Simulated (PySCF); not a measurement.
Shapes and spin states of ReH4

All numbers come from TPSS in PySCF with Re def2-TZVP with ECP60, H def2-TZVP; scalar-relativistic core potentials, no spin–orbit coupling; density-fitted integrals.

Relaxations began from a few typed shapes and spin states; open shells are unrestricted. The search is not exhaustive: other isomers or separated fragments can lie lower, and high-lying points may rest on an excited occupation.

(1) Which is the lowest minimum found?
A. broken-symmetry Ms = 1/2 (⟨S²⟩ 1.75) C2v: Re–H 1.638 Å (×2), Re–H 1.723 Å (×2); H–Re–H 81.0° (×4), H–Re–H 112.3°, H–Re–H 147.2°
B. broken-symmetry Ms = 1/2 (⟨S²⟩ 2.77) D2h: Re–H 1.767 Å (×4); H–Re–H 52.8° (×2), H–Re–H 127.2° (×2), H–Re–H 180.0° (×2)
C. quartet C2v: Re–H 1.646 Å (×2), Re–H 1.739 Å (×2); H–Re–H 100.9°, H–Re–H 101.2° (×4), H–Re–H 144.4°
D. quartet D2d: Re–H 1.693 Å (×4); H–Re–H 73.9° (×2), H–Re–H 129.7° (×4)
E. doublet D2d: Re–H 1.653 Å (×4); H–Re–H 108.5° (×4), H–Re–H 111.5° (×2)
F. broken-symmetry Ms = 1/2 (⟨S²⟩ 1.75) D2d: Re–H 1.687 Å (×4); H–Re–H 74.9° (×2), H–Re–H 129.1° (×4)
G. quartet C2v: Re–H 1.641 Å (×2), Re–H 1.729 Å (×2); H–Re–H 80.6° (×4), H–Re–H 107.4°, H–Re–H 148.1°

Results:

(1) E. The others lie at 19.6 (quartet D2d), 43.7 (quartet C2v, a saddle point), 66.2 (quartet C2v, a saddle point), 83.4 (broken-symmetry Ms = 1/2 D2d), 140.8 (broken-symmetry Ms = 1/2 C2v, a saddle point), 295.8 (broken-symmetry Ms = 1/2 D2h, a saddle point) kJ/mol above it.

Formally Re is in oxidation state +4, d3, with 1 unpaired electron (the high-spin count would be 3). The Mulliken spin on Re is 1.16. The polar-tensor charge on Re, 0.86, is far below the formal one.

For the lowest minimum: other spin states or occupations of the open shell can lie lower. With an element this heavy the missing spin–orbit coupling can shift these numbers.

The electron or spin density has lower symmetry than the nuclear frame for the broken-symmetry Ms = 1/2 (⟨S²⟩ 1.75) D2d at 83.4 kJ/mol.

Cost: 7 timed runs behind this (inputs of 5 atoms) needed 18 s to 2 min of wall time each (median 28 s), on 2 to 4 threads of Arm Neoverse N1 or Arm Neoverse V2 (where recorded). Some hosts were shared, so the times are rough.
